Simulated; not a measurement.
`CC[Si](N)(N)Cl` + HBr → `CCBr` + `N[SiH](N)Cl`  (substitution at a C–Si bond)

Isolated molecules relaxed with PBE0-D4/def2-TZVP; ΔE leaves out vibrations. CCSD(T)/CBS adds triple-zeta CCSD(T) − MP2 to the extrapolated MP2 energy (def2 sets, frozen cores). DFT in def2-TZVPP. B3LYP here is the variant with VWN-RPA as its local correlation; programs differ in this. For Br outer-core shells are correlated without core-valence functions, which leaves a few kJ/mol of doubt a bond. Scalar relativity is left out up to krypton. Each species was taken in one conformer, which may not be the lowest.

`CC[Si](N)(N)Cl`:

Cartesian coordinates in Å:
```
C -1.688 -1.190 0.164
C -1.121 0.202 -0.094
Si 0.732 0.253 -0.291
N 1.183 1.879 -0.516
N 1.692 -0.366 0.972
Cl 1.176 -1.018 -1.884
H -2.772 -1.163 0.301
H -1.253 -1.633 1.063
H -1.475 -1.864 -0.669
H -1.372 0.877 0.734
H -1.576 0.638 -0.991
H 2.157 2.118 -0.611
H 0.599 2.502 -1.050
H 1.757 0.097 1.862
H 1.961 -1.333 1.009
```

HBr:

Z-matrix (Å, degrees):
```
Br
H 1 1.420
```

`CCBr`:

Z-matrix (Å, degrees):
```
C
C 1 1.506
H 1 1.091 2 111.3
H 1 1.095 2 109.4 3 119.6
H 1 1.091 2 111.3 3 -120.9
Br 2 1.950 1 111.6 3 60.4
H 2 1.088 1 112.5 3 178.6
H 2 1.088 1 112.5 3 -57.7
```

`N[SiH](N)Cl`:

Cartesian coordinates in Å:
```
N -1.098 0.749 -0.580
Si 0.326 -0.155 -0.372
N 0.647 -0.244 1.292
Cl -0.077 -1.943 -1.339
H -1.679 0.625 -1.391
H -1.198 1.660 -0.164
H 1.577 0.331 -0.999
H 1.570 -0.480 1.618
H -0.068 -0.542 1.936
```

```
             level  ΔE (kcal/mol)  difference from CCSD(T)/CBS
            PBE-D4           11.3                         -0.1
         r2SCAN-D4           11.6                          0.2
           PBE0-D4           11.9                          0.5
          B3LYP-D4           11.3                         -0.1
           ωB97X-V           11.4                          0.0
           ωB97M-V           12.2                          0.8
            B2PLYP            9.7                         -1.7
               PBE            9.5                         -1.9
            r2SCAN           11.0                         -0.4
              PBE0           10.3                         -1.1
             B3LYP            8.6                         -2.8
     HF/def2-TZVPP            7.9                         -3.5
    MP2/def2-TZVPP           11.6                          0.2
SCS-MP2/def2-TZVPP           10.2                         -1.2
   CCSD/def2-TZVPP           11.3                         -0.1
CCSD(T)/def2-TZVPP           11.5                          0.1
     HF/def2-QZVPP            7.8                         -3.6
    MP2/def2-QZVPP           11.5                          0.1
SCS-MP2/def2-QZVPP           10.2                         -1.2
      HF/CBS(def2)            7.8                         -3.6
     MP2/CBS(def2)           11.5                          0.1
    CCSD/CBS(def2)           11.2                         -0.2
       CCSD(T)/CBS           11.4                            0
```

Largest T1 diagnostic among the species: 0.009.

From PBE to PBE0 (25 % exact exchange), in def2-TZVPP and without D4, ΔE moves by +0.8 kcal/mol. The D4 term adds +2.6 kcal/mol with B3LYP and +1.6 kcal/mol with PBE0; it sums over pairs of atoms, weighted by their polarisabilities, and B3LYP, whose exchange is more repulsive, gets the larger term.

CCSD(T)/CBS has its own doubt, a few kJ/mol and more with outer-core shells, so smaller differences from it don't rank the levels.

Wall times of runs on species here (2 to 15 atoms): PBE-D4/def2-TZVPP single point (4 runs), 0.55 to 5.5 s each on 2 threads, plus one NVIDIA H100 GPU for one of the runs; B3LYP-D4/def2-TZVPP single point (4 runs), 0.55 to 7.5 s each on 2 threads, plus one NVIDIA H100 GPU for one of the runs; CCSD(T)/def2-QZVPP single point, 6.5 s on 2 threads; B97M-V/def2-TZVPP single point (3 runs), 1.4 to 13 s each on 2 threads; MP2/def2-QZVPP single point (3 runs), 9 to 30 s each on 2 threads, plus one NVIDIA H100 GPU for one of the runs; PBE0-D4/def2-TZVP vibrational analysis (3 runs), 3.5 s to 2.4 min each on 2 threads. The processor was AMD EPYC 7R13 (where recorded). Some hosts and some GPUs were shared with other jobs. The program was a development build.
